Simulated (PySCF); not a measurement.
Isomers of C5H12ClNSi2.

All values: PBE0/pcSseg-1 (PySCF) at GFN2-xTB geometries, gas phase, one conformer each.

(1) Rank by the highest IAO charge on any atom, highest value first.
A. `[CH3:1][C@:2]1([NH:3][SiH3:4])[CH:5]=[C:6]([Cl:7])[CH2:8][SiH2:9]1` with C1–C2–N3–Si4 -34°
B. `[CH2:1]=[CH:2][CH2:3][Si@@H:4]([Cl:5])/[N:6]=[CH:7]\[CH2:8][SiH3:9]` with C1–C2–C3–Si4 108°, C2–C3–Si4–Cl5 56°, C3–Si4–N6–C7 137°, N6–C7–C8–Si9 92°
C. `[N:1]#[C:2][CH2:3][C@H:4]([Cl:5])[SiH2:6][CH2:7][CH2:8][SiH3:9]` with C2–C3–C4–Cl5 -64°, C3–C4–Si6–C7 180°, C4–Si6–C7–C8 175°, Si6–C7–C8–Si9 178°
D. `[SiH3:1][NH:2][C@@H:3]1[CH:4]=[CH:5][CH2:6][CH2:7][Si@H:8]1[Cl:9]` with Si1–N2–C3–C4 -88°, N2–C3–C4–C5 -115°, C4–C5–C6–C7 30°, C5–C6–C7–Si8 -53°, C6–C7–Si8–Cl9 -67°

(2) Rank by dipole moment, highest first.
A. `[CH2:1]=[CH:2][CH2:3][Si@@H:4]([Cl:5])/[N:6]=[CH:7]\[CH2:8][SiH3:9]` with C1–C2–C3–Si4 108°, C2–C3–Si4–Cl5 56°, C3–Si4–N6–C7 137°, N6–C7–C8–Si9 92°
B. `[SiH3:1][NH:2][C@@H:3]1[CH:4]=[CH:5][CH2:6][CH2:7][Si@H:8]1[Cl:9]` with Si1–N2–C3–C4 -88°, N2–C3–C4–C5 -115°, C4–C5–C6–C7 30°, C5–C6–C7–Si8 -53°, C6–C7–Si8–Cl9 -67°
C. `[CH3:1][C@:2]1([NH:3][SiH3:4])[CH:5]=[C:6]([Cl:7])[CH2:8][SiH2:9]1` with C1–C2–N3–Si4 -34°
D. `[N:1]#[C:2][CH2:3][C@H:4]([Cl:5])[SiH2:6][CH2:7][CH2:8][SiH3:9]` with C2–C3–C4–Cl5 -64°, C3–C4–Si6–C7 180°, C4–Si6–C7–C8 175°, Si6–C7–C8–Si9 178°

(3) Rank by LUMO energy, lowest first.
A. `[CH2:1]=[CH:2][CH2:3][Si@@H:4]([Cl:5])/[N:6]=[CH:7]\[CH2:8][SiH3:9]` with C1–C2–C3–Si4 108°, C2–C3–Si4–Cl5 56°, C3–Si4–N6–C7 137°, N6–C7–C8–Si9 92°
B. `[SiH3:1][NH:2][C@@H:3]1[CH:4]=[CH:5][CH2:6][CH2:7][Si@H:8]1[Cl:9]` with Si1–N2–C3–C4 -88°, N2–C3–C4–C5 -115°, C4–C5–C6–C7 30°, C5–C6–C7–Si8 -53°, C6–C7–Si8–Cl9 -67°
C. `[N:1]#[C:2][CH2:3][C@H:4]([Cl:5])[SiH2:6][CH2:7][CH2:8][SiH3:9]` with C2–C3–C4–Cl5 -64°, C3–C4–Si6–C7 180°, C4–Si6–C7–C8 175°, Si6–C7–C8–Si9 178°

## Answers

(1) B (+1.037 e), D (+0.926 e), C (+0.762 e), A (+0.746 e).

(2) D (4.84 D), A (3.37 D), B (2.12 D), C (1.41 D).

(3) A (-1.13 eV), C (-0.19 eV), B (0.04 eV).

All values together:

```csv
SMILES,μ (D),HOMO (eV),LUMO (eV),lowest IAO charge (e),highest IAO charge (e),lowest Hirshfeld charge (e),highest Hirshfeld charge (e)
C[C@]1(N[SiH3])C=C(Cl)C[SiH2]1,1.41,-6.57,0.10,-0.669 (N),+0.746 (Si),-0.240 (N),+0.351 (Si)
N#CC[C@H](Cl)[SiH2]CC[SiH3],4.84,-8.21,-0.19,-0.526 (C),+0.762 (Si),-0.224 (N),+0.335 (Si)
C=CC[Si@@H](Cl)/N=C\C[SiH3],3.37,-7.09,-1.13,-0.573 (N),+1.037 (Si),-0.255 (N),+0.379 (Si)
[SiH3]N[C@@H]1C=CCC[Si@H]1Cl,2.12,-6.63,0.04,-0.668 (N),+0.926 (Si),-0.239 (N),+0.361 (Si)
```

Conformers: `[CH3:1][C@:2]1([NH:3][SiH3:4])[CH:5]=[C:6]([Cl:7])[CH2:8][SiH2:9]1` with C1–C2–N3–Si4 -34°; `[N:1]#[C:2][CH2:3][C@H:4]([Cl:5])[SiH2:6][CH2:7][CH2:8][SiH3:9]` with C2–C3–C4–Cl5 -64°, C3–C4–Si6–C7 180°, C4–Si6–C7–C8 175°, Si6–C7–C8–Si9 178°; `[CH2:1]=[CH:2][CH2:3][Si@@H:4]([Cl:5])/[N:6]=[CH:7]\[CH2:8][SiH3:9]` with C1–C2–C3–Si4 108°, C2–C3–Si4–Cl5 56°, C3–Si4–N6–C7 137°, N6–C7–C8–Si9 92°; `[SiH3:1][NH:2][C@@H:3]1[CH:4]=[CH:5][CH2:6][CH2:7][Si@H:8]1[Cl:9]` with Si1–N2–C3–C4 -88°, N2–C3–C4–C5 -115°, C4–C5–C6–C7 30°, C5–C6–C7–Si8 -53°, C6–C7–Si8–Cl9 -67°.

Time and hardware: 4 timed runs behind this (PBE0/pcSseg-1 NMR shielding; inputs of 21 atoms) took 55 s to 2.9 min of wall time each, on one thread of various Arm Neoverse and Intel Xeon processors. The hosts were shared, so the times are rough.
